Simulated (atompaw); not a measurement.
## Plane-wave convergence, PAW (atompaw) potential for Ac (Z = 89)

atompaw 4.2.0.5 input, output lines left out:

```
Ac 89
GGA-PBE loggrid 2001 logderivrange -3 5 201
7 7 6 5 0 0
7 1 0
6 2 1
5 3 0
0 0 0
c
c
c
c
c
c
v
c
c
c
c
v
v
c
c
c
v
c
v
3
3.00 2.90 2.25 2.75
y
0.25
n
n
y
0.3
n
y
0.8
n
custom rrkj gramschmidtortho sinc
bessel
3.00
3.00
3.00
3.00
2.90
3.00
3.00
2.25
```

The pseudo-atom Hamiltonian at the reference potential is diagonalised in spherical Bessel functions j_l(qr) that vanish at 20 bohr, with q² up to the cutoff. All-electron valence levels (Ry): 7s -0.2442, 6p -1.4822, 7p -0.1043, 6d -0.2679, 5f -0.4046.

Question: How do the lowest levels (Ry) of each channel move with the cutoff, and are there ghosts?

Answer:

```tsv
cutoff (Ry)	s #1	s #2	s #3	p #1	p #2	d #1	d #2	f #1	f #2	Σ f·Δε (mRy)
8	-2.3192	-0.2420	0.0024	-1.4808	-0.0986	-0.2612	0.0307	-0.3243	0.0816	19.6
10	-2.4504	-0.2438	0.0021	-1.4820	-0.1014	-0.2667	0.0303	-0.3795	0.0814	3.5
12	-2.4700	-0.2441	0.0021	-1.4820	-0.1034	-0.2678	0.0302	-0.3990	0.0813	1.7
15	-2.4705	-0.2441	0.0021	-1.4822	-0.1042	-0.2679	0.0302	-0.4043	0.0812	0.6
18	-2.4716	-0.2442	0.0021	-1.4822	-0.1042	-0.2679	0.0302	-0.4044	0.0812	0.3
21	-2.4717	-0.2442	0.0021	-1.4822	-0.1042	-0.2680	0.0302	-0.4045	0.0812	0.2
400	-2.4721	-0.2442	0.0021	-1.4822	-0.1042	-0.2680	0.0302	-0.4046	0.0809	0.0
```

Result: ghost state, extra bound levels that the all-electron valence spectrum of the same l lacks: s at -33.6 eV (a true bound ghost makes a file unfit for plane-wave use); 10 mRy is reached at 10 Ry and 1 mRy at 15 Ry.

Run time: the atompaw run behind this took 1.1 s of wall time on one thread (processor not recorded).
